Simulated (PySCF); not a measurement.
InMe2(S2COMe), C4H9InOS2.
SMILES: `COC1[S][In]([CH3])([CH3])<-[S]=1`

The closed-shell ground state was solved at several levels (PySCF, density fitting, gas phase). One conformer (not necessarily the lowest) at the PBE0-D3(BJ)/def2-SVP geometry, without solvent, vibrations or thermal averaging. Atoms past krypton carry effective core potentials; spin–orbit coupling is left out.

```tsv
level	basis functions	total energy (Eh)	HOMO (eV)	LUMO (eV)	gap (eV)	dipole (D)
PBE0/def2-SVPD	261	-1218.6728	-7.04	-1.56	5.48	1.56
KT2/pcSseg-1 (def2-TZVP on In)	228	-1230.8225	-5.96	-2.22	3.74	1.55
```

Question: What might PBE0/pcSseg-1 (def2-TZVP on In) (228 basis functions) give for the same quantities?

Answer: Total energy -1219.0159 Eh, HOMO -7.00 eV, LUMO -1.47 eV, gap 5.53 eV, dipole 1.62 D.

Question: Over all these levels, which gives the widest orbital gap and which the narrowest?

Answer: PBE0/pcSseg-1 (def2-TZVP on In) (global hybrid, 25 % exact exchange) has the widest, 5.53 eV, and KT2/pcSseg-1 (def2-TZVP on In) (GGA) the narrowest, 3.74 eV. The two share the basis. From the narrowest to the widest the HOMO moves by -1.04 eV and the LUMO by +0.75 eV.

Question: How far do the dipole and the HOMO energy spread over the levels?

Answer: The dipole runs from 1.55 to 1.62 D (mean 1.58 D) and the HOMO from -7.04 to -5.96 eV.

Wall time of the runs with 17 atoms in the input: PBE0/pcSseg-1 In:def2-TZVP NMR shielding, 2.3 min; KT2/pcSseg-1 In:def2-TZVP NMR shielding, 2.6 min; TDDFT PBE0/def2-SVPD, 3.3 min. They ran on one thread of AMD EPYC. This isn't a like-for-like benchmark. The hosts were shared with other jobs.
